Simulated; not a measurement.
Input (BLYP/def2-TZVPD):

Input:
```yaml
crystal:
  periodic: [false, false, false]
  atoms:
    - {symbol: F, position_ang: [-0.00000000, -0.00000000, -1.31682833]}
    - {symbol: Ge, position_ang: [0.00000000, 0.00000000, 0.37035797]}
basis:
  gaussian:
    orbitals: def2-TZVPD
hamiltonian:
  xc: {name: BLYP}
total_charge: 1
output: {forces: true}
```

Output:

```
WARN dft: RAYON_NUM_THREADS=1 ignored (pool sized by the plan → 1); use --threads N
Functional definition: BLYP
integrals: 0.02 GiB planned
570 factors; their error is unknown
mean field: 0.19 GiB planned
mean field evaluation 1: about -59209.3973 eV, gradient 1.2e2 eV
mean field evaluation 2: about -58930.0015 eV, gradient 2.6e2 eV
mean field evaluation 4: about -59230.1494 eV, gradient 1.5e1 eV
mean field evaluation 8: about -59230.4717 eV, gradient 2.9e-1 eV
mean field evaluation 16: about -59230.4672 eV, gradient 3.4e-5 eV
mean field -59230.46716721 eV, -2176.6795205424 hartree, gradient 3.4e-5 eV, S^2 0.000000; 0 other end points of the search recorded, 0 dependent functions left out
the calculation of the forces begins
reference -59230.46741207 eV, -2176.6795295408 hartree; 20, 20 occupied and 74, 74 virtual orbitals, 570 factors
Total energy: -59230.46741207 eV, -2176.6795295408 hartree
Atom 0 at    -0.000000    -0.000000    -1.316828 Å, force     0.000000     0.000000    -0.779098 eV/Å
Atom 1 at     0.000000     0.000000     0.370358 Å, force    -0.000000    -0.000000     0.779098 eV/Å
Dipole moment:    -0.000000    -0.000000     0.576521 e Å
```
